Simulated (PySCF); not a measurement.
## Static response to an electric field

Compound: C₂H₁₀O₃Si₂.
SMILES with atom numbers: `[CH3:1][O:2][SiH2:3][O:4][CH2:5][O:6][SiH3:7]` (hydrogens: H8, H9, H10 on C1; H11, H12 on Si3; H13, H14 on C5; H15, H16, H17 on Si7)

Structure used (PBE0-D3(BJ)/def2-SVP), in Å, numbered top down from 1:
```xyz
17
C2H10O3Si2 angstrom
C     -3.376    0.740    0.650
O     -2.104    0.159    0.679
Si    -0.853    0.445   -0.362
O      0.563    0.027    0.394
C      1.079   -1.265    0.550
O      2.449   -1.249    0.381
Si     3.232   -0.101   -0.558
H     -3.854    0.600    1.632
H     -3.335    1.826    0.445
H     -4.024    0.272   -0.113
H     -0.763    1.896   -0.677
H     -0.994   -0.392   -1.591
H      0.612   -1.954   -0.186
H      0.857   -1.629    1.568
H      2.603    0.015   -1.911
H      4.618   -0.625   -0.698
H      3.275    1.245    0.081
```

Level: wB97X-D/def2-SVPD (PySCF), static field, nuclei fixed, core orbitals frozen in the response. The polarisability tensor in these axes (au):

```
x   104.53  -4.04  -4.05
y    -4.04  81.58  -1.25
z    -4.05  -1.25  79.00
```

What are the eigenvalues, a third of the trace, and Δα (Δα² = ½Σ(αi − αj)² over the three pairs)?

Principal values 77.42, 81.93 and 105.76 au; mean 88.37 au = 13.09 Å³ = 14.57 × 10⁻⁴⁰ C²·m²/J; Δα = 26.37 au (30 % of the mean).

What is the dipole moment, and where does it point?

(-2.33, 0.55, -0.81) D, 2.53 D in size, pointing from the negative to the positive side. Measured along this direction, the outermost atoms are H16 at the negative end and H10 at the positive end.

Traceless (Buckingham) quadrupole moment about the centre of nuclear charge: eigenvalues?

-3.06, -1.31, 4.38 D·Å. The values depend on the origin, since the dipole doesn't vanish. The electronic extent ⟨r²⟩ about the same centre is 1790 bohr², a root-mean-square distance of 2.60 Å for the 74 electrons.

Orientational against electronic polarisability at 350 K (dilute gas, rigid molecules)?

In Gaussian units μ²/3kT = 44.17 Å³ against 13.09 Å³, a ratio of 3.37; the Debye molar polarisation (4π/3)N_A(α + μ²/3kT) is 144.4 cm³/mol, leaving out the vibrational part.

Molar refractivity from α?

Lorentz–Lorenz: R = (4π/3)N_A α = 2.5225 cm³/(mol·Å³) × 13.09 Å³ = 33.0 cm³/mol, in the limit of long wavelengths.

Isolated species at its PBE0-D3(BJ)/def2-SVP geometry (one conformer only).

These values come from a run that also computed excited states. Cost: about 2.1 min of CPU time on one thread; the machine was shared, so the figure is rough.
